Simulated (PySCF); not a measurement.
In(Me)(OH)2(PH3) (CH8InO2P), SMILES P.[OH][In]([CH3])[OH] (of its parts, which are bonded in the computed structure), neutral, multiplicity 1.

Coordinates come from a r2SCAN-D4/def2-SVP optimisation. The def2 effective core potentials stand for the cores of In; spin–orbit coupling is left out. The values are those of a single conformer.

Two levels are set side by side: PBE/def2-TZVP (PySCF) and HF/def2-TZVP (PySCF). Same geometry, gas phase. Differences are taken from unrounded values.

| quantity | HF |
|---|---|
| orbital gap (eV) | 12.59 |
| highest occupied level (eV) | -10.56 |
| lowest empty level (eV) | 2.03 |
| dipole moment (D) | 3.20 |
| mean polarisability (bohr³) | 75.8 |

What does PBE give, and how far is it from HF? (The exact figures need the calculation; the answer reports its results.)


```json
[
 {"quantity": "orbital gap (eV)", "PBE": "4.52", "PBE minus HF": "-8.07"},
 {"quantity": "highest occupied level (eV)", "PBE": "-5.97", "PBE minus HF": "4.58"},
 {"quantity": "lowest empty level (eV)", "PBE": "-1.45", "PBE minus HF": "-3.48"},
 {"quantity": "dipole moment (D)", "PBE": "2.64", "PBE minus HF": "-0.56"},
 {"quantity": "mean polarisability (bohr³)", "PBE": "89.9", "PBE minus HF": "14.1"}
]
```

PBE's occupied levels lie high since its potential decays too fast outside the molecule; exact exchange lowers them and widens the gap. PBE's more diffuse valence density responds more strongly to a field. Differences between two approximate levels are no errors against the true value.

Rough cost on one machine, each run with all the roots and properties that it gave: HF against PBE about 1/3.
